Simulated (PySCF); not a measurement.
Complete the spectrum of TiCpCl3

Compound: TiCpCl3, C₅H₅Cl₃Ti (singlet state).
Bonds: Ti1–C2, Ti1–C3, Ti1–C4, Ti1–C5, Ti1–C6, Ti1–Cl12, Ti1–Cl13, Ti1–Cl14, C2–C3, C2–C6, C3–C4, C4–C5, C5–C6. Hydrogens: H7 on C2; H8 on C3; H9 on C4; H10 on C5; H11 on C6.

Method used: TDDFT wB97X-D/def2-SVPD, vertical, gas phase, core orbitals frozen in the response (PySCF). Geometry: PBE0-D3(BJ)/def2-SVP; no solvent, vibrations or thermal averaging.

Orbital energies (eV): HOMO-3 -11.44, HOMO-2 -10.54, HOMO-1 -9.75, HOMO -9.72, LUMO -1.32, LUMO+1 -1.31, LUMO+2 -1.07.

Lowest singlets, with some entries withheld (?). The highest level found (5.16 eV, f 0.0002 so far) is left out, since the window may have cut off a degenerate partner. Orbitals of the list HOMO-3 to LUMO+2 that lie within 0.01 eV of each other are written together with a slash and their weights summed (≥ marks a lower bound); for degenerate orbitals outside that list single weights are arbitrary.

```
state  ν̃ (cm⁻¹)       f  main configurations (H = HOMO, L = LUMO)
   S1      27640  0.0001          H→L/L+1 (≥47%), H-1→L/L+1 (≥41%)
   S2      28820  0.0086                            H→L/L+1 (≥80%)
   S3      29060  0.0067          H-1→L/L+1 (≥55%), H→L/L+1 (≥38%)
   S4      29120  0.0056                          H-1→L/L+1 (≥80%)
   S5          ?       ?                                         ?
   S6          ?       ?                                         ?
   S7      36590  0.0022                             H-2→L+2 (89%)
   S8          ?       ?                                         ?
   S9          ?       ?                                         ?
  S10      38650  0.0001                H-1→L+3 (66%), H→L+4 (25%)
  S11      39200  0.0009                H→L+3 (44%), H-1→L+4 (41%)
  S12      39250  0.0010                H→L+4 (63%), H-1→L+3 (22%)
  S13      41020  0.0001        H-3→L/L+1 (≥54%), H-4→L/L+1 (≥21%)
  S14      41490  0.0002        H-3→L/L+1 (≥48%), H-5→L/L+1 (≥24%)
```

(1) Supply the missing values.

(2) What is the mean static polarisability from the same response equations?

(3) Where do the lowest triplets lie (Tamm–Dancoff)?

(4) How far apart are S5 and S10, in eV and cm⁻¹?

Results:

(1) 
- S5: ν̃ = 30080 cm⁻¹; f = 0.014; H→L+2 (92%)
- S6: ν̃ = 30150 cm⁻¹; f = 0.016; H-1→L+2 (91%)
- S8: ν̃ = 36930 cm⁻¹; f = 0.028; H-2→L/L+1 (≥81%)
- S9: ν̃ = 36980 cm⁻¹; f = 0.027; H-2→L/L+1 (≥78%)

(2) 127.9 au (18.95 Å³), with principal values 125.4, 126.8 and 131.5 au.

(3) T1 3.28 eV, H-1→L/L+1 (≥91%); T2 3.30 eV, H-1→L/L+1 (≥76%), H→L/L+1 (≥12%); T3 3.31 eV, H→L/L+1 (≥88%); T4 3.32 eV, H→L/L+1 (≥83%), H-1→L/L+1 (≥10%). E(S1) − E(T1) = +0.14 eV.

(4) 4.792 − 3.729 = 1.063 eV, or about 8570 cm⁻¹.

The TDDFT wB97X-D/def2-SVPD run behind this (14 atoms in its input) took 3.6 min of wall time on one thread of AMD EPYC, with a peak memory of 1.5 GiB. The host was shared with other jobs.
